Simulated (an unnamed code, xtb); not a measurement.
Species: H₆Te, net charge 0, singlet state. SMILES: [TeH6]. A hypothetical molecule, taken in its octahedral (Oh) structure.

Atoms: Te1, H2, H3, H4, H5, H6, H7. Bonds: Te1-H2, Te1-H3, Te1-H4, Te1-H5, Te1-H6, Te1-H7.

Optimised bond lengths (Å) and angles (degrees) at several levels: GFN1-xTB with xtb; PBE/def2-TZVP with the unnamed code; r2SCAN/def2-TZVP with the unnamed code; B3LYP-D3(BJ)/def2-TZVP with the unnamed code; PBE0/def2-TZVP with the unnamed code.

| coordinate | GFN1-xTB | PBE/def2-TZVP | r2SCAN/def2-TZVP | B3LYP-D3(BJ)/def2-TZVP | PBE0/def2-TZVP |
|---|---|---|---|---|---|
| Te1-H2 | (withheld) | 1.754 | 1.738 | 1.739 | 1.733 |
| H2-Te1-H3 | 180.0 | 180.0 | 180.0 | 180.0 | 180.0 |
| H2-Te1-H4 | 90.0 | 90.0 | 90.0 | 90.0 | 90.0 |

Task: Fill in the missing entry.

Result: 
- Te1-H2, GFN1-xTB: 1.685
